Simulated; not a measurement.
Am II, 94 electrons, occupied as [Rn] 5f7 6f1 (not the ground configuration). Calculated with a radial shooting solver on a logarithmic mesh with Libxc functionals: scalar-relativistic Kohn-Sham, revPBE, spin-unpolarised, spherical densities, finite nucleus; Fermi nuclear charge, rms radius 5.9048 fm.

Local quantities along the radius. ELF = 1/(1 + alpha^2) is the electron localisation function; alpha = (tau - tau_W)/tau_unif compares the Pauli kinetic energy density with that of the uniform gas; r v_xc is r times the local exchange-correlation potential (hartree bohr); s = |grad rho|/(2 (3 pi^2)^(1/3) rho^(4/3)) is the reduced gradient. tau is taken from the large components.

r (bohr)	ELF	alpha	r v_xc	s
0.000631	1.000	0.01701	-0.1505	1.191
0.00089	1.000	0.01947	-0.1680	0.9939
0.001255	0.999	0.02323	-0.1947	0.8499
0.001771	0.999	0.02929	-0.2316	0.7504
0.002498	0.998	0.03971	-0.2786	0.6892
0.003524	0.996	0.05932	-0.3341	0.6625
0.00497	0.990	0.1006	-0.3938	0.6687
0.007011	0.962	0.1994	-0.4500	0.7050
0.00989	0.825	0.4603	-0.4917	0.7491
0.01406	0.470	1.061	-0.5151	0.6962
0.01984	0.344	1.381	-0.5600	0.4353
0.02798	0.587	0.8389	-0.7158	0.2813
0.03947	0.746	0.5842	-0.8637	0.3721
0.05567	0.526	0.9485	-0.8970	0.4749
0.07853	0.376	1.290	-0.9477	0.2615
0.1108	0.682	0.6821	-1.205	0.2596
0.1563	0.502	0.9965	-1.200	0.4534
0.2204	0.405	1.211	-1.259	0.1709
0.3134	0.715	0.6311	-1.522	0.3300
0.4421	0.362	1.327	-1.269	0.5435
0.6236	0.548	0.9089	-1.342	0.2859
0.8796	0.539	0.9252	-1.335	0.4942
1.241	0.417	1.182	-1.211	0.5042
1.75	0.561	0.8842	-1.153	0.7068
2.469	0.288	1.571	-0.8092	1.466
3.482	0.013	8.825	-0.5280	3.227
4.912	0.001	33.27	-0.2737	0.6737
6.985	0.007	11.84	-0.5716	0.2911
9.853	0.010	9.965	-0.7037	1.555
13.9	0.002	22.35	-0.4296	4.482
19.6	0.000	143.4	-0.2570	19.00

On this mesh the ELF has minima near r = 0.020, 0.066, 0.19, 0.52, 1.0 bohr, which separate the shells, and maxima near 0.039 (0.75), 0.11 (0.68), 0.31 (0.72), 0.74 (0.64), 1.8 (0.56).

Self-consistent cycle (total energy in hartree, residual of the potential): 1: -30358.00982, 2e+01; 2: -30366.34238, 8e+00; 3: -30366.57903, 1e+00; 4: -30366.08415, 2e-01; 5: -30366.08141, 4e-01; 6: -30366.11175, 6e-02; 7: -30366.11390, 5e-03; 8: -30366.11392, 9e-04; 9: -30366.11394, 6e-04; 10: -30366.11394, 8e-05; 11: -30366.11394, 5e-05; 12: -30366.11394, 2e-05; 13: -30366.11394, 5e-07; 14: -30366.11394, 3e-07; 15: -30366.11394, 3e-08; 16: -30366.11394, 2e-08.

Timing: the run behind this took 0.21 s of wall time on one thread of Arm Neoverse V2. The host was shared with other jobs.
